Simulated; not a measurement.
Reactions of `C#C[Si](C)(F)F`.

Program: an electronic-structure code. Geometries: PBE0-D4/def2-TZVP. ΔE: electronic, gas phase. CCSD(T)/CBS adds triple-zeta CCSD(T) − MP2 to the extrapolated MP2 energy (def2 sets, frozen cores). This one scheme is used for every species. DFT in def2-TZVPP. B3LYP here is the variant with VWN-RPA as its local correlation; programs differ in this. For Se outer-core shells are correlated without core-valence functions, which leaves a few kJ/mol of doubt a bond. Scalar relativity is left out up to krypton. Each species was taken in one conformer, which may not be the lowest.

```
                                                 reaction  CCSD(T)/CBS(def2) (kcal/mol)
          `C#C[Si](C)(F)F` + H–F → `C[Si](F)(F)F` + `C#C`                         -27.8
                       `C#C[Si](C)(F)F` → `C#C[SiH](F)CF`                          68.2
      `C#C[Si](C)(F)F` + `C#C` → `C#C[Si](F)(F)C#C` + CH₄                             ?
             `C#C[Si](C)(F)F` + H₂ → `C[SiH](F)F` + `C#C`                           5.8
          `C#C[Si](C)(F)F` + H₂O → `C[Si](O)(F)F` + `C#C`                         -18.6
          `C#C[Si](C)(F)F` + H–F → `C#C[Si](F)(F)F` + CH₄                             ?
`C#C[Si](C)(F)F` + `CCCC#N` → `C[Si](F)(F)C#N` + `C#CCCC`                           4.6
  `C#C[Si](C)(F)F` + `N=C=O` → `C[Si](F)(F)N=C=O` + `C#C`                         -15.9
         `C#C[Si](C)(F)F` + HCl → `C#C[Si](F)(F)Cl` + CH₄                             ?
`C#C[Si](C)(F)F` + `C[Se]C` → `C[Si](C)(F)F` + `C#C[Se]C`                           4.5
```

(1) Fill in the missing values. (Estimate.)

Largest T1 diagnostic: 0.018, for `N=C=O`.

Answers

(1) The calculation gave: `C#C[Si](C)(F)F` + `C#C` → `C#C[Si](F)(F)C#C` + CH₄: -7.4 kcal/mol; `C#C[Si](C)(F)F` + H–F → `C#C[Si](F)(F)F` + CH₄: -34.3 kcal/mol; `C#C[Si](C)(F)F` + HCl → `C#C[Si](F)(F)Cl` + CH₄: -21.5 kcal/mol.

Wall times of runs on species here (2 to 13 atoms): PBE0-D4/def2-TZVPP single point (22 runs), 0.05 to 4.4 s each on 2 to 4 threads; PBE0-D4/def2-TZVP relaxation (22 runs), 0.15 to 94 s each on 2 to 4 threads; CCSD(T)/def2-TZVPP single point (22 runs), 0.1 s to 6.5 min each on 2 to 4 threads, plus one NVIDIA H100 GPU for one of the runs; PBE0-D4/def2-TZVP vibrational analysis (22 runs), 0.15 s to 3.6 min each on 2 to 4 threads. They ran on various AMD EPYC and Arm Neoverse processors (where recorded). Some hosts and some GPUs were shared with other jobs. The program was a development build.
